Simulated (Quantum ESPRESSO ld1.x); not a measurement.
Input (ld1.x (Quantum ESPRESSO 7.5)):

```
 &input
    atom='Am',
    iswitch=1,
    rel=1,
    lsd=1,
    dft='SLA-VWN',
    config='[Kr] 4d10 4f2 5s0 5p0',
    verbosity='high',
    prefix='ld1',
    max_out_wfc=37,
    file_charge='ld1.rho',
 /
```

Command: `OMP_NUM_THREADS=1 ld1.x < ld1.in > ld1.out`

Output:

```
     Program LD1 v.7.5 starts

     --------------------------- All-electron run ----------------------------

     scalar relativistic calculation

     atomic number is 95.00
     dft =SLA-VWN   lsd =1 sic =0 latt =0  beta=0.20 tr2=1.0E-14
     Exchange-correlation= SLA-VWN
                           (   1   2   0   0   0   0   0)
     mesh =2145 r(mesh) =  99.29777 a.u. xmin = -8.00 dx = 0.00800
     1 Ry =  13.60569312 eV, c = 137.03599908

     n l     nl                  e(Ry)          e(Ha)          e(eV)
     1 0     1S 1( 1.00)   -9387.737430676   -4693.868715338-127726.6746010
     2 0     2S 1( 1.00)   -1905.504881399    -952.752440700 -25925.7146607
     2 1     2P 1( 3.00)   -1591.940591527    -795.970295763 -21659.4551583
     3 0     3S 1( 1.00)    -602.067558587    -301.033779294  -8191.5464415
     3 1     3P 1( 3.00)    -515.406796678    -257.703398339  -7012.4667091
     4 0     4S 1( 1.00)    -257.776265722    -128.888132861  -3507.2247658
     4 1     4P 1( 3.00)    -227.263357539    -113.631678770  -3092.0755008
     3 2     3D 1( 5.00)    -445.149467560    -222.574733780  -6056.5670495
     4 2     4D 1( 5.00)    -199.709029049     -99.854514525  -2717.1797631
     4 3     4F 1( 2.00)    -174.120882548     -87.060441274  -2369.0352943
     5 0     5S 1( 0.00)    -140.943152707     -70.471576354  -1917.6292835
     5 1     5P 1( 0.00)    -127.830087945     -63.915043973  -1739.2169485
     1 0     1S 2( 1.00)   -9387.738049245   -4693.869024623-127726.6830171
     2 0     2S 2( 1.00)   -1905.487970361    -952.743985180 -25925.4845743
     2 1     2P 2( 3.00)   -1591.925014180    -795.962507090 -21659.2432178
     3 0     3S 2( 1.00)    -601.788694904    -300.894347452  -8187.7523078
     3 1     3P 2( 3.00)    -515.111171695    -257.555585847  -7008.4445263
     4 0     4S 2( 1.00)    -257.405110247    -128.702555124  -3502.1749383
     4 1     4P 2( 3.00)    -226.921940451    -113.460970226  -3087.4302847
     3 2     3D 2( 5.00)    -444.914956495    -222.457478247  -6053.3763639
     4 2     4D 2( 5.00)    -199.368565016     -99.684282508  -2712.5475140
     4 3     4F 2( 0.00)    -173.712218361     -86.856109180  -2363.4751347
     5 0     5S 2( 0.00)    -140.776601195     -70.388300598  -1915.3632348
     5 1     5P 2( 0.00)    -127.681535026     -63.840767513  -1737.1957830

     final scf error:  8.3E-15 reached in  37 iterations

     Etot =  -57871.474220 Ry,  -28935.737110 Ha, -787381.518810 eV
     Total magnetization:    2.00 Bohr mag.

     Ekin =   69678.393319 Ry,   34839.196659 Ha,  948022.836798 eV
     Encl = -139785.748655 Ry,  -69892.874328 Ha,-1901881.999171 eV
     Eh   =   13026.757848 Ry,    6513.378924 Ha,  177238.069671 eV
     Exc  =    -790.876732 Ry,    -395.438366 Ha,  -10760.426108 eV

     normalization and overlap integrals

     s(1S/1S) =  1.000000  <r> =   0.0130  <r2> =    0.0002  r(max) =   0.0076
     s(1S/2S) = -0.058807
     s(1S/3S) = -0.025770
     s(1S/4S) = -0.013956
     s(1S/5S) = -0.008702
     s(2S/2S) =  1.000000  <r> =   0.0545  <r2> =    0.0035  r(max) =   0.0459
     s(2S/3S) = -0.017085
     s(2S/4S) = -0.008773
     s(2S/5S) = -0.005384
     s(2P/2P) =  1.000000  <r> =   0.0513  <r2> =    0.0032  r(max) =   0.0397
     s(2P/3P) = -0.012750
     s(2P/4P) = -0.006361
     s(2P/5P) = -0.003923
     s(3S/3S) =  1.000000  <r> =   0.1401  <r2> =    0.0225  r(max) =   0.1298
     s(3S/4S) = -0.006568
     s(3S/5S) = -0.003821
     s(3P/3P) =  1.000000  <r> =   0.1448  <r2> =    0.0243  r(max) =   0.1340
     s(3P/4P) = -0.005461
     s(3P/5P) = -0.003180
     s(4S/4S) =  1.000000  <r> =   0.2886  <r2> =    0.0938  r(max) =   0.2820
     s(4S/5S) = -0.003002
     s(4P/4P) =  1.000000  <r> =   0.3063  <r2> =    0.1063  r(max) =   0.2982
     s(4P/5P) = -0.002611
     s(3D/3D) =  1.000000  <r> =   0.1317  <r2> =    0.0202  r(max) =   0.1088
     s(3D/4D) = -0.004099
     s(4D/4D) =  1.000000  <r> =   0.3074  <r2> =    0.1082  r(max) =   0.2959
     s(4F/4F) =  1.000000  <r> =   0.2845  <r2> =    0.0918  r(max) =   0.2442
     s(5S/5S) =  1.000000  <r> =   0.5101  <r2> =    0.2905  r(max) =   0.5179
     s(5P/5P) =  1.000000  <r> =   0.5418  <r2> =    0.3289  r(max) =   0.5522
     s(1S/1S) =  1.000000  <r> =   0.0130  <r2> =    0.0002  r(max) =   0.0076
     s(1S/2S) = -0.058808
     s(1S/3S) = -0.025779
     s(1S/4S) = -0.013945
     s(1S/5S) = -0.008693
     s(2S/2S) =  1.000000  <r> =   0.0545  <r2> =    0.0035  r(max) =   0.0459
     s(2S/3S) = -0.017091
     s(2S/4S) = -0.008765
     s(2S/5S) = -0.005378
     s(2P/2P) =  1.000000  <r> =   0.0513  <r2> =    0.0032  r(max) =   0.0397
     s(2P/3P) = -0.012755
     s(2P/4P) = -0.006354
     s(2P/5P) = -0.003918
     s(3S/3S) =  1.000000  <r> =   0.1401  <r2> =    0.0225  r(max) =   0.1298
     s(3S/4S) = -0.006565
     s(3S/5S) = -0.003820
     s(3P/3P) =  1.000000  <r> =   0.1448  <r2> =    0.0243  r(max) =   0.1340
     s(3P/4P) = -0.005458
     s(3P/5P) = -0.003179
     s(4S/4S) =  1.000000  <r> =   0.2887  <r2> =    0.0939  r(max) =   0.2820
     s(4S/5S) = -0.002997
     s(4P/4P) =  1.000000  <r> =   0.3065  <r2> =    0.1064  r(max) =   0.2982
     s(4P/5P) = -0.002606
     s(3D/3D) =  1.000000  <r> =   0.1317  <r2> =    0.0202  r(max) =   0.1088
     s(3D/4D) = -0.004096
     s(4D/4D) =  1.000000  <r> =   0.3077  <r2> =    0.1083  r(max) =   0.2959
     s(4F/4F) =  1.000000  <r> =   0.2847  <r2> =    0.0920  r(max) =   0.2442
     s(5S/5S) =  1.000000  <r> =   0.5105  <r2> =    0.2909  r(max) =   0.5179
     s(5P/5P) =  1.000000  <r> =   0.5422  <r2> =    0.3295  r(max) =   0.5566

     ------------------------ End of All-electron run ------------------------
```

Run on one thread of a shared host, so times are rough (Intel(R) Xeon(R) Processor @ 2.60GHz): 1 s of CPU time, 1.1 s wall, 37 iterations on 2145 mesh points.
